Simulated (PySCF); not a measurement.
Species: CH2BF3O3.
Structure used (PBE0-D3(BJ)/def2-SVP), in Å, numbered top down from 1:
```
atom  x, y, z in Å
O1     0.649    1.500   -0.695
B2     1.023    0.347   -0.111
O3     2.321    0.126    0.174
O4     0.122   -0.687    0.232
C5    -1.202   -0.568    0.198
F6    -1.766   -1.740    0.410
F7    -1.651    0.289    1.116
F8    -1.632   -0.112   -0.996
H9    -0.274    1.543   -0.964
H10    2.461   -0.715    0.620
```

Theory: PBE0-D3(BJ)/def2-SVP geometry optimisation, gas phase in PySCF.

Take the most abundant isotopes and a rigid rotor. The values belong to one conformer with, in the numbering `[OH:1][B:2]([OH:3])[O:4][C:5]([F:6])([F:7])[F:8]`, H–O1–B2–O3 173°, O1–B2–O3–H 178°, O1–B2–O4–C5 -10°.

(1) Give the principal moments of inertia and the rotational constants in MHz.

(2) What kind of rotor is it?

(3) Is it planar, by Δ = Ic − Ia − Ib?

(4) Where do the levels up to J = 2 lie, in cm⁻¹?

(5) Which lines would a microwave search look for?

(6) Estimate the classical rotational partition function at 10 K, 25 K and 50 K.

Results:

(1) Ia = 133.03, Ib = 348.78, Ic = 394.06 u·Å²; 505379 MHz·u·Å²/I gives A = 3799, B = 1449, C = 1282 MHz.

(2) An asymmetric top. Ray's parameter κ = (2B − A − C)/(A − C) = -0.868; −1 is the prolate and +1 the oblate limit.

(3) Not planar: Δ = Ic − Ia − Ib = -87.76 u·Å². For a rigid frame Δ = −2 Σ m c², so Σ m c² = 43.88 u·Å² lies off the ab plane: 0.02 from hydrogen and 43.86 from heavier atoms. The atom farthest from that plane is 1.24 Å away.

(4) Above 0(0,0):
J = 1: 1(0,1) 0.0911, 1(1,1) 0.1695, 1(1,0) 0.1750
J = 2: 2(0,2) 0.2731, 2(1,2) 0.3462, 2(1,1) 0.3628, 2(2,1) 0.5980, 2(2,0) 0.5983
The levels of one J sum to (2J + 1)J(J + 1)(A + B + C)/3.

(5) The dipole components are |μa| = 0.58 D, |μb| = 0.76 D, |μc| = 0.22 D. Intensities carry the squares of the components, which stand as 0.59 : 1.00 : 0.08 (a : b : c). Some of the stronger lines:

```
type  branch         J(Ka,Kc)    MHz  lower level (cm⁻¹)
   a       Q  3(1,2) ← 3(1,3)    999               0.611
   a       Q  5(1,4) ← 5(1,5)   2490               1.404
   b       Q  2(1,1) ← 2(0,2)   2691               0.273
   a       R  2(0,2) ← 1(0,1)   5454               0.091
   b       Q  5(2,3) ← 5(1,4)   6380               1.487
   b       R  5(1,4) ← 4(2,3)   7550               1.236
   b       Q  4(2,3) ← 4(1,4)   8147               0.964
   b       Q  5(4,2) ← 5(3,3)  17009               2.099
   b       R  4(2,2) ← 3(1,3)  18850               0.611
   b       R  4(4,0) ← 3(3,1)  27959               1.277
   b       R  5(4,1) ← 4(3,2)  30693               1.642
   b       R  5(5,1) ← 4(4,0)  35557               2.210
```

(6) Point group C1, symmetry number σ = 1; q = (√π/σ)·√((kT/h)³/(ABC)), k/h = 20836.6 MHz/K: 2010 at 10 K, 7930 at 25 K, 22400 at 50 K.

No PBE0-D3(BJ)/def2-SVP frequencies stand behind this structure, so it isn't proved a minimum. These are rigid-rotor constants of the computed structure; measured ground-state constants (B0) also hold zero-point vibration. Quadrupole hyperfine structure (11B) is left out.

The run took 55 s of wall time on Arm Neoverse V1, one thread, no GPU, shared host with 32 logical CPUs at a one-minute load of 38, and the process peaked at 0.51 GiB of memory. That covers the optimisation of the geometry.
